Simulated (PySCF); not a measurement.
# Fine-structure interval of Hs⁸⁹⁺ by level of theory

Hs⁸⁹⁺ [Ar] 3d1 [3d3/2^1, M_J = 3/2] → Hs⁸⁹⁺ [Ar] 3d1 [3d5/2^1, M_J = 5/2], as a difference of total energies. Computed with PySCF 2.14 in an uncontracted even-tempered set (14 s from 41 bohr⁻², ratio 2.8; 13 p from 53 bohr⁻², ratio 2.8; 8 d from 53 bohr⁻², ratio 2.8; 3 f from 160 bohr⁻², ratio 3), with the two-component X2C-1e Hamiltonian. Correlated levels: [Ne] frozen; the 58 highest virtual spinors dropped. "Screened" scales the spin-orbit matrix elements by Boettger's factors to mimic the two-electron term; Breit and QED terms are absent.

| method | fine-structure interval (cm⁻¹) |
| --- | --- |
| GHF (screened spin-orbit) | 3608000 |
| GMP2 (screened spin-orbit) | 3609700 |
| GHF (bare spin-orbit) | 3985100 |
